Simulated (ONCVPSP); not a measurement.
# Pseudopotential generation for Sr: ONCV, PBE, scalar-relativistic.

```
Element                 : strontium (Sr)
Generator               : ONCVPSP 4.0.1
Type                    : optimised norm-conserving Vanderbilt (ONCV)
Functional              : PBE
Relativity              : scalar-relativistic
Frozen core             : [Ar] 3d10
Valence charge          : 10
Reference configuration : 4s2 4p6 5s2
Partial waves           : 4s+5s: rc 2.00 bohr, ncon 4, nbas 7, qcut 4.6 1/bohr, 2 projectors; 4p: rc 2.15 bohr, ncon 3, nbas 6, qcut 5.8 1/bohr, 3 projectors, debl 0.5 Ha; d scattering state at 0.03 Ha: rc 1.95 bohr, ncon 4, nbas 7, qcut 5.1 1/bohr, local
Local potential         : the d channel
Core correction         : Teter function, fcfact 3.25, rcfact 1
```

In the p channel the program set the typed energies aside and used -0.839, 0.250, 0.750 Ha. In the d channel the program set the typed energies aside and used 0.050 Ha.

All-electron outer shells of the reference configuration (PBE, scalar-relativistic, ld1.x):

| shell | level (eV) | outermost node (bohr) | outermost maximum (bohr) |
| --- | --- | --- | --- |
| 4s | -40.90 | 0.59 | 1.19 |
| 4p | -22.82 | 0.61 | 1.33 |
| 5s | -3.53 | 1.65 | 3.72 |

**Question.** Estimate the cutoffs (Ha) at which the residual kinetic energy of the hardest occupied pseudo-wave falls to 1 and 0.1 mHa per electron.

**Answer.** 9.5 Ha and 26 Ha.

**Question.** What does a ghost test show?

**Answer.** No bound ghost flagged; GHOST(+) flagged for s at 220.1 eV.

**Question.** Which valence shell sets the plane-wave cutoff?

**Answer.** 4s: 10 Ha for 1 mHa per electron, against 8 Ha for 5s.

**Question.** Tests: 4s2 4p6 5s1; 4s2 4p6 5s0; 4s2 4p6 5s1.5; 4s2 4p6 5s0 5p1. Which has the largest error in its energy relative to the reference configuration, and how large is it?

**Answer.** 4s2 4p6 5s0, with -2.6 meV (all-electron minus pseudo) on +16.89 eV.

Run time: the ONCVPSP run behind this took 4 s of wall time on one thread (processor not recorded).
